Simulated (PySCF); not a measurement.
One of the candidates below gave these computed data.

All candidates are C2H7ClSi2.

| technique | computed result |
| --- | --- |
| Triplet | lowest triplet excitation (Tamm–Dancoff): 3.74 eV [TDA PBE0/def2-SVPD] |
| 1H NMR | chemical shifts (computed TMS as zero) by class: 6.98 (1 H), 4.28 (3 H), 4.25 (3 H) ppm [GIAO PBE0/pcSseg-1] |
| Dipole | 1.22 D [PBE0/def2-SVPD] |
| Rotational structure | rotational constants A, B, C: 3.311, 1.404, 1.009 GHz [GFN2-xTB] |
| NMR, other nuclei | isotropic shieldings of nuclei other than C and H, by class: 426 (1 Si), 434 (1 Si), 591 (1 Cl) ppm [GIAO PBE0/pcSseg-1] |
| 13C NMR | chemical shifts (computed TMS as zero) by class: 160.1 (1 C), 141.1 (1 C) ppm [GIAO PBE0/pcSseg-1] |
| UV, first state | lowest singlet excitation: 5.75 eV (216 nm, f = 0.251) [TDDFT PBE0/def2-SVPD] |
| Polarisability | 94.8 au [PBE0/def2-SVPD] |

Gas-phase values; electronic properties from PySCF, density fitting. Levels stand in brackets. Isolated species at its GFN2-xTB geometry, gas phase. NMR values are class means; diastereotopic atoms form classes of their own.

**Question.** Which candidate is it?
A. `C=C[Si@H]([SiH3])Cl`
B. `[SiH3]/C=C(\[SiH3])Cl`
C. `[SiH3][C@]1(Cl)C[SiH2]1`

**Answer.** B. It is `[SiH3]/C=C(\[SiH3])Cl`. Numbering: `[SiH3:1]/[CH:2]=[C:3](\[SiH3:4])[Cl:5]`. Its formula, C2H7ClSi2, gives 1 degree of unsaturation: 0 rings and 1 π bond in the structure found. 2 carbons fall into 2 classes; from least to most shielded: vinylic C–Cl carbon [C3] (160.1 ppm), alkene CH carbon [C2] (141.1 ppm). Hydrogen classes from least to most shielded: 1 H on an alkene CH carbon, C2 (6.98 ppm), 3 H on an SiH3 silicon, Si4 (4.28 ppm), 3 H on an SiH3 silicon, Si1 (4.25 ppm). The other shieldings belong to: 426 ppm, SiH3 silicon [Si4]; 434 ppm, SiH3 silicon [Si1]; 591 ppm, vinyl chlorine [Cl5]. S1 is mainly HOMO→LUMO (weight 0.95); the largest Löwdin shares of the orbital it empties are 0.31 on the vinyl chlorine, 0.28 on the alkene CH carbon, 0.25 on the vinylic C–Cl carbon and 0.06 on an SiH3 silicon, of the orbital it fills 0.30 on the alkene CH carbon, 0.29 on the vinylic C–Cl carbon, 0.12 on an SiH3 silicon and 0.08 on an SiH3 silicon. By its constants the optimised geometry is an asymmetric top.

The others, at the same levels:
- `[SiH3][C@]1(Cl)C[SiH2]1` fails: its computed 13C shifts are 28.2 (1 C), 14.0 (1 C) ppm, 1H shifts are 4.19 (3 H), 2.91 (1 H), 2.91 (1 H), 1.27 (1 H), 1.16 (1 H) ppm and rotational constant A is 2.691 GHz (against 3.311 GHz).
- `C=C[Si@H]([SiH3])Cl` fails: its computed 13C shifts are 143.5 (1 C), 140.5 (1 C) ppm, 1H shifts are 6.64 (1 H), 6.44 (1 H), 6.35 (1 H), 5.70 (1 H), 3.55 (3 H) ppm and rotational constant A is 2.612 GHz (against 3.311 GHz).

Each candidate is one conformer, not necessarily the lowest. The conformers computed, where there is a choice (atom-mapped SMILES and torsion angles):
- `[CH2:1]=[CH:2][Si@H:3]([SiH3:4])[Cl:5]`: C1–C2–Si3–Si4 110°

Cost: 6 timed runs behind this (inputs of 12 atoms) took 24 to 66 s of wall time each (median 41 s), on one thread of AMD EPYC or Arm Neoverse N1 (where recorded). Of these: PBE0/pcSseg-1 NMR shielding (3 runs), 24 to 62 s each; TDDFT PBE0/def2-SVPD, 66 s. Each time covers all that its run computed. Some hosts were shared with other jobs, which can slow a run.
